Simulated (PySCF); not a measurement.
Structure problem from calculated spectra and properties.

Formula: C6H11NSi2.

| Property | Result |
| --- | --- |
| 13C NMR | chemical shifts (computed TMS as zero) by class: 163.3 (1 C), 159.0 (1 C), 151.2 (1 C), 122.2 (1 C), 107.0 (1 C), 23.1 (1 C) ppm [GIAO PBE0/pcSseg-1] |
| UV, strongest line | among the 10 lowest singlet transitions: S7 at 6.35 eV (195 nm, f = 0.436) [TDDFT B3LYP/def2-SVPD] |
| NMR, other nuclei | isotropic shieldings of nuclei other than C and H, by class: -53 (1 N), 396 (1 Si), 417 (1 Si) ppm [GIAO PBE0/pcSseg-1] |
| 1H NMR | chemical shifts (computed TMS as zero) by class: 6.82 (1 H), 6.79 (1 H), 6.55 (1 H), 4.74 (1 H), 4.27 (3 H), 4.26 (2 H), 1.78 (2 H) ppm [GIAO PBE0/pcSseg-1] |
| Triplet | lowest triplet excitation (Tamm–Dancoff): 3.53 eV [TDA B3LYP/def2-SVPD] |
| Polarisability | 136.0 au [B3LYP/def2-SVPD] |
| Dipole | 4.82 D [B3LYP/def2-SVPD] |
| Rotational structure | rotational constants A, B, C: 1.002, 0.818, 0.477 GHz [PBE0-D3(BJ)/def2-SVP] |
| Valence photoelectron | vertical ionisation energy: 9.26 eV [ΔSCF B3LYP/def2-SVPD] |

Gas-phase values; electronic properties from PySCF, density fitting. Levels stand in brackets. The structure is a single PBE0-D3(BJ)/def2-SVP conformer in the gas phase; no vibrational or solvent corrections. Each NMR value is the plain mean over a class of atoms that symmetry, rotation or inversion makes alike.

Question: Give a SMILES that accounts for the data.

Answer: Numbering: `[N:1]#[C:2]/[CH:3]=[CH:4]/[CH2:5][SiH2:6]/[CH:7]=[CH:8]/[SiH3:9]`. Its formula, C6H11NSi2, gives 4 degrees of unsaturation: 0 rings and 4 π bonds in the structure found. 6 carbons fall into 6 classes; from least to most shielded: alkene CH carbon [C8] (163.3 ppm), alkene CH carbon [C4] (159.0 ppm), alkene CH carbon [C7] (151.2 ppm), nitrile carbon [C2] (122.2 ppm), alkene CH carbon [C3] (107.0 ppm), sp3 carbon bound to silicon [C5] (23.1 ppm). Hydrogen classes from least to most shielded: 1 H on an alkene CH carbon, C7 (6.82 ppm), 1 H on an alkene CH carbon, C8 (6.79 ppm), 1 H on an alkene CH carbon, C4 (6.55 ppm), 1 H on an alkene CH carbon, C3 (4.74 ppm), 3 H on an SiH3 silicon, Si9 (4.27 ppm), 2 H on an SiH2 silicon, Si6 (4.26 ppm), 2 H on an sp3 carbon bound to silicon, C5 (1.78 ppm). The other shieldings belong to: -53 ppm, nitrile nitrogen [N1]; 396 ppm, SiH2 silicon [Si6]; 417 ppm, SiH3 silicon [Si9]. The first electron is taken from the HOMO, whose largest Löwdin shares are 0.24 on an alkene CH carbon, 0.19 on an alkene CH carbon, 0.18 on the nitrile nitrogen and 0.11 on the nitrile carbon. The optimised geometry has point group C1 and is an asymmetric top. Structure: `N#C/C=C/C[SiH2]/C=C/[SiH3]`. Computed isomers that give other values at the same levels: `c1ccn(C2[SiH2]C[SiH2]2)c1` (13C chemical shifts (computed TMS as zero) by class: 123.7 (2 C), 113.9 (2 C), 37.7 (1 C), -15.0 (1 C) ppm); `N[Si@@H]([SiH3])c1ccccc1` (13C chemical shifts (computed TMS as zero) by class: 140.4 (2 C), 139.8 (1 C), 135.9 (1 C), 133.5 (2 C) ppm); `[SiH3]N[SiH2]c1ccccc1` (13C chemical shifts (computed TMS as zero) by class: 140.2 (2 C), 139.2 (1 C), 136.1 (1 C), 133.5 (2 C) ppm). The assignments are read from this structure; whether some other isomer fits the data as well wasn't checked.

Shape of the structure used: `[N:1]#[C:2]/[CH:3]=[CH:4]/[CH2:5][SiH2:6]/[CH:7]=[CH:8]/[SiH3:9]`: C3–C4–C5–Si6 -95°, C4–C5–Si6–C7 66°, C5–Si6–C7–C8 -85°.

Wall time of the runs with 20 atoms in the input: PBE0/pcSseg-1 NMR shielding (4 runs), 27 to 60 s each; PBE0-D3(BJ)/def2-SVP geometry optimisation, 3.9 min; TDDFT B3LYP/def2-SVPD, 8.7 min. They ran on one thread of various AMD EPYC and Arm Neoverse processors. The times give a sense of scale, and aren't a controlled comparison. The hosts were shared with other jobs.
